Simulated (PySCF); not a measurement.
A series of related compounds: SMILES C(#C)[P@](=O)(O)CC, C$_{4}$H$_{7}$O$_{2}$P; `InChI=1S/C4H4F3O2P/c1-2-10(8,9)3-4(5,6)7/h1H,3H2,(H,8,9)`; `c1c([P@](C#C)(=O)O)ccc(Cl)c1`, C$_{8}$H$_{6}$ClO$_{2}$P; `C#C[P@](=O)(O)C(=C)C`, C$_{5}$H$_{7}$O$_{2}$P; `C#C[P@](=O)(O)c1ccccc1`, C$_{8}$H$_{7}$O$_{2}$P; `C#CC[P@@](=O)(O)C#C`, C$_{5}$H$_{5}$O$_{2}$P; SMILES O[P@](CC)(=O)C(C)(C)C, C$_{6}$H$_{15}$O$_{2}$P; SMILES CC#C[P@@](=O)(O)CC, C$_{5}$H$_{9}$O$_{2}$P; `O=[P@@](C#C)(O)/C=C/C`, C$_{5}$H$_{7}$O$_{2}$P; SMILES CC[P@](=O)(O)C(F)(F)C(F)(F)F, C$_{4}$H$_{6}$F$_{5}$O$_{2}$P; `CC[P@](=O)(O)C(F)=C(F)F`, C$_{4}$H$_{6}$F$_{3}$O$_{2}$P; SMILES CC[P@@](=O)(O)C1=CCCC1, C$_{7}$H$_{13}$O$_{2}$P.

PySCF 2.14.0 with density-fitted response routines calculation with coordinates at the GFN2-xTB level and shielding tensors at PBE0/pcSseg-1 (GIAO); single conformer, isolated molecule, non-relativistic Hamiltonian, one averaged value for each set of equivalent atoms.

Scale: 31P vs H3PO4 (reference shieldings calculated alike).

**Question.** How does the 31P shift change along the series?

**Answer.** 
| compound | change | δ (ppm) | HOMO–LUMO gap (eV) |
| --- | --- | --- | --- |
| C#C[P@](=O)(O)CC | base | 13.6 | 7.87 |
| C#C[P@@](=O)(O)CC(F)(F)F | C2H5 replaced by CH2CF3 | -9.9 | 8.07 |
| C#C[P@@](=O)(O)c1ccc(Cl)cc1 | C2H5 replaced by 4-ClC6H4 | -3.5 | 6.15 |
| C#C[P@](=O)(O)C(=C)C | C2H5 replaced by isopropenyl | 6.6 | 7.21 |
| C#C[P@](=O)(O)c1ccccc1 | C2H5 replaced by Ph | -1.8 | 6.55 |
| C#CC[P@@](=O)(O)C#C | C2H5 replaced by propargyl | -13.9 | 7.58 |
| CC[P@](=O)(O)C(C)(C)C | ethynyl replaced by tBu | 53.5 | 8.52 |
| CC#C[P@@](=O)(O)CC | ethynyl replaced by propynyl | 12.0 | 7.86 |
| C#C[P@](=O)(O)/C=C/C | C2H5 replaced by propenyl | -4.7 | 7.11 |
| CC[P@](=O)(O)C(F)(F)C(F)(F)F | ethynyl replaced by C2F5 | 30.5 | 8.97 |
| CC[P@](=O)(O)C(F)=C(F)F | ethynyl replaced by CF=CF2 | 22.0 | 7.46 |
| CC[P@@](=O)(O)C1=CCCC1 | ethynyl replaced by cyclopentenyl | 32.1 | 7.13 |

Timing: 12 timed runs behind this (PBE0/pcSseg-1 NMR shielding; inputs of 13 to 24 atoms) took 41 s to 3.1 min of wall time each (median 63 s), on one thread of various Arm Neoverse and Intel Xeon processors (where recorded). Some hosts were shared with other jobs.
